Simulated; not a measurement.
Reactions of BFH4OSi (`FBO[SiH3]`).

Isolated molecules relaxed with PBE0-D4/def2-TZVP; ΔE leaves out vibrations. CCSD(T)/CBS is the MP2 limit (def2-TZVPP, def2-QZVPP) plus CCSD(T) − MP2 in def2-TZVPP, frozen cores. This one scheme is used for every species. Functionals use def2-TZVPP. def2 core potentials past Kr. For Ga, In, Se, Sn outer-core shells are correlated without core-valence functions, which leaves a few kJ/mol of doubt a bond. Scalar relativity is left out up to krypton. Each species was taken in one conformer, which may not be the lowest.

```
                                                                     reaction  CCSD(T)/CBS(def2) (kJ/mol)
         `FBO[SiH3]` + `[OH][In]([F])[SH]` → `[F][In]([SH])[O][SiH3]` + `OBF`                         -16
             `FBO[SiH3]` + `C[O][GaH][SeH]` → `COB(F)O[SiH3]` + `[GaH2][SeH]`                         -69
                                  `FBO[SiH3]` + `CNC` → `CN(C)BF` + `O[SiH3]`                           2
                `FBO[SiH3]` + `[SiH3][SiH2]S` → `FBO[SiH2][SiH3]` + `[SiH3]S`                           ?
                `FBO[SiH3]` + `NC1(F)O[SiH2]1` → `N[SiH2]OBF` + `FC1O[SiH2]1`                           ?
                                        `FBO[SiH3]` + NH₃ → `NBO[SiH3]` + H–F                          30
                             `FBO[SiH3]` + `CC[SeH]` → `CC[Se]BF` + `O[SiH3]`                           ?
                                                  `FBO[SiH3]` → `OB(F)[SiH3]`                         111
`FBO[SiH3]` + `FC1=[CH][SnH2][CH2]1` → `FB(F)O[SiH3]` + `C1=[CH][SnH2][CH2]1`                        -191
      `FBO[SiH3]` + `C[CH2][Al]([OH])[F]` → `CCBO[SiH3]` + `[OH][Al]([F])[F]`                         -31
```

Question: Fill in the missing values. (Best estimate.)

Answer: the program gave: `FBO[SiH3]` + `[SiH3][SiH2]S` → `FBO[SiH2][SiH3]` + `[SiH3]S`: +5.5 kJ/mol; `FBO[SiH3]` + `NC1(F)O[SiH2]1` → `N[SiH2]OBF` + `FC1O[SiH2]1`: -94.4 kJ/mol; `FBO[SiH3]` + `CC[SeH]` → `CC[Se]BF` + `O[SiH3]`: +71.3 kJ/mol.

Largest T1 diagnostic: 0.016, for `[OH][In]([F])[SH]`.

Wall times of runs on species here (2 to 14 atoms): PBE0-D4/def2-TZVPP single point (28 runs), 0.15 to 7 s each; MP2/def2-QZVPP single point (24 runs), 4.3 to 43 s each; PBE0-D4/def2-TZVP relaxation (28 runs), 0.76 s to 2.7 min each; PBE0-D4/def2-TZVP vibrational analysis (22 runs), 1.2 s to 4.4 min each. They ran on 2 to 4 threads of various AMD EPYC, Arm Neoverse and Intel Xeon processors (where recorded). Some hosts were shared, so the times are rough. The program was a development build.
